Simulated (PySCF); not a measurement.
Geometry:
| atom | x (Å) | y (Å) | z (Å) |
| --- | --- | --- | --- |
| Co1 | 0.000 | -0.017 | -0.661 |
| C2 | 1.195 | 0.080 | 1.033 |
| C3 | 0.426 | -1.122 | 1.083 |
| C4 | -0.939 | -0.754 | 1.059 |
| C5 | -1.014 | 0.680 | 1.027 |
| C6 | 0.304 | 1.194 | 1.036 |
| H7 | 2.282 | 0.136 | 1.008 |
| H8 | 0.823 | -2.135 | 1.089 |
| H9 | -1.790 | -1.433 | 1.048 |
| H10 | -1.931 | 1.265 | 0.987 |
| H11 | 0.589 | 2.244 | 0.997 |
| C12 | 1.198 | -0.033 | -1.868 |
| S13 | 2.308 | -0.047 | -2.951 |
| C14 | -1.193 | -0.051 | -1.874 |
| S15 | -2.291 | -0.083 | -2.969 |

Geometry: PBE0-D3(BJ)/def2-SVP; GIAO shifts from PySCF 2.14.0 with density-fitted response routines, gas phase, non-relativistic, averaged over equivalent atoms.

At PBE/pcSseg-1 (pcSseg-2 on Co) (265 basis functions):
| atoms | δ (ppm) |
| --- | --- |
| C12/C14 | 313.0 |
| C2/C3/C4/C5/C6 | 90.5 |
| H7/H8/H9/H10/H11 | 4.71 |
| S13/S15 | 326.1 |

References, each an isolated molecule treated in the same way: 13C (180.03 ppm), 1H (31.20 ppm) vs TMS; 33S (490.84 ppm) against CS2.

Estimate the result of repeating the calculation with PBE0/pcSseg-1 (pcSseg-2 on Co).

Answers


```tsv
atoms	δ at PBE0/pcSseg-1 (pcSseg-2 on Co)	change
C12/C14	367.2	+54.2
C2/C3/C4/C5/C6	88.6	-1.9
H7/H8/H9/H10/H11	4.65	-0.06
S13/S15	399.3	+73.2
```

References, each an isolated molecule treated in the same way: 13C (σref 184.41) and 1H (σref 31.27) vs TMS; 33S (σref 495.66) against CS2.

The largest change is at S13/S15 (sulfur bonded to C). Cost: 265 basis functions.

Wall times with 15 atoms in the input: PBE/pcSseg-1 Co:pcSseg-2 NMR shielding, 80 s; PBE0/pcSseg-1 Co:pcSseg-2 NMR shielding, 90 s. They ran on 2 threads of Intel Xeon 6975P-C. Each time covers all that its run computed. The hosts were shared with other jobs, which can slow a run.
